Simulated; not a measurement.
Consider the hydrogenolysis of a B–N bond: `C=NBC` + H₂ → `BC` + `C=N`.

Calculated with an electronic-structure code (gas phase, PBE0-D4/def2-TZVP geometries, no zero-point term in ΔE). CCSD(T)/CBS adds triple-zeta CCSD(T) − MP2 to the extrapolated MP2 energy (def2 sets, frozen cores). This one scheme is used for every species. Functionals use def2-TZVPP. Each species was taken in one conformer, which may not be the lowest.

```
        level  ΔE (kcal/mol)
 CAM-B3LYP-D4           24.1
HF/def2-QZVPP           14.4
```

Q: What does CCSD(T)/CBS give? (Estimate.)

A: The calculation gave: +22.3 kcal/mol. The listed levels differ from it by 1.8, -7.9 kcal/mol.

Q: What do rigid-rotor, harmonic-oscillator terms from PBE0-D4/def2-TZVP frequencies (298.15 K, 1 bar) make of the CCSD(T)/CBS value? (Best estimate.)

A: Computed: ΔZPE = +3.4 kcal/mol, ΔH = +25.0 kcal/mol, ΔS = 43 J/(mol·K), ΔG = +22.0 kcal/mol.

Largest T1 diagnostic among the species: 0.014.

At CCSD(T), def2-SVP lies +2.3 kcal/mol from the extrapolated value and def2-TZVPP −0.5 kcal/mol. The D4 term adds +1.6 kcal/mol with B3LYP and +0.9 kcal/mol with PBE0; it sums over pairs of atoms, weighted by their polarisabilities, and B3LYP, whose exchange is more repulsive, gets the larger term. Leaving LDA and LC-ωPBE aside and taking each functional with its dispersion term where it has one, the values, not all of them listed here, spread over 6.2 kcal/mol, from ωB97X-V to PBE-D4. LDA lies +5.3 kcal/mol from PBE without D4.

B3LYP here is the variant with VWN-RPA as its local correlation; programs differ in this.

CCSD(T)/CBS has its own doubt, a few kJ/mol and more with outer-core shells, so smaller differences from it don't rank the levels.

Wall-clock times of runs on species here (2 to 10 atoms): CCSD(T)/def2-SVP single point (4 runs), 0.1 to 1.8 s each; PBE-D4/def2-TZVPP single point (4 runs), 0.1 to 1.5 s each; LC-wPBE/def2-TZVPP single point (2 runs), 1.4 to 1.5 s each; CCSD(T)/def2-TZVPP single point (4 runs), 0.1 to 22 s each; PBE0-D4/def2-TZVP relaxation (4 runs), 0.15 to 17 s each; PBE0-D4/def2-TZVP vibrational analysis (4 runs), 0.15 to 61 s each. They ran on 2 threads of Intel Xeon 6975P-C (where recorded). Some hosts were shared, and the program was a development build.
